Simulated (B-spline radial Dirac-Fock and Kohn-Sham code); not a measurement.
Fm⁸²⁺: scattering cross sections and density moments

System: Fm⁸²⁺, [Ne] 3s2 3p6.

The run's input, task.json:

```json
{"items": [{
  "Z": 100,
  "q": 82,
  "cfg": [[1, 0, 2], [2, 0, 2], [2, 1, 6], [3, 0, 2], [3, 1, 6]],
  "A": 257,
  "rrms": 5.8852,
  "do": ["scatter"],
  "s": [0.0, 0.05, 0.1, 0.15, 0.2, 0.25, 0.3, 0.35, 0.4, 0.45, 0.5, 0.6, 0.7, 0.8, 0.9, 1.0, 1.1, 1.2, 1.4, 1.6, 1.8, 2.0, 2.5, 3.0, 3.5, 4.0, 5.0, 6.0],
  "pz": [0, 0.1, 0.14, 0.21, 0.3, 0.43, 0.62, 0.9, 1.3, 1.9, 2.7, 3.9, 5.6, 8.1, 12.0, 17.0, 24.0, 35.0, 50.0, 72.0, 100.0],
  "hv_scatter": [1000, 8047.8, 17479.3, 20000, 30000, 50000, 100000, 500000]
}]}
```

Command: `python xray_run.py task.json out`

Level of theory: Dirac-Fock orbitals of the configuration average with a finite nucleus; a radial atomic solver.

```
Sum of ⟨r⟩                          : 1.400 bohr
Sum of ⟨r²⟩                         : 0.1676 bohr²
Sum of ⟨1/r⟩                        : 637.57 per bohr
Langevin diamagnetic susceptibility : -0.133 × 10⁻⁶ cm³/mol
Lamb shielding (α²/3)Σ⟨1/r⟩         : 11320 ppm
```

Coherent scattering is the Thomson cross section weighted by f₀², without anomalous dispersion; incoherent scattering is Klein-Nishina weighted by S. The Lamb formula is the non-relativistic shielding expression. Electron correlation is left out. A dash stands where the photon energy is too low for the impulse approximation behind that column.

| hν (keV) | coherent (b) | incoherent (b) | incoherent per electron (b) |
| --- | --- | --- | --- |
| 1 | 215.4 | – | – |
| 8.0478 | 209.5 | – | – |
| 17.4793 | 189.4 | – | – |
| 20 | 182.6 | – | – |
| 30 | 153.0 | – | – |
| 50 | 102.4 | – | – |
| 100 | 47.67 | 4.577 | 0.254 |
| 500 | 3.873 | 4.585 | 0.255 |

Incoherent scattering overtakes coherent scattering between 100 and 500 keV.

Values without a named source are computed, but for edge energies of neutral atoms, which are taken from tables.
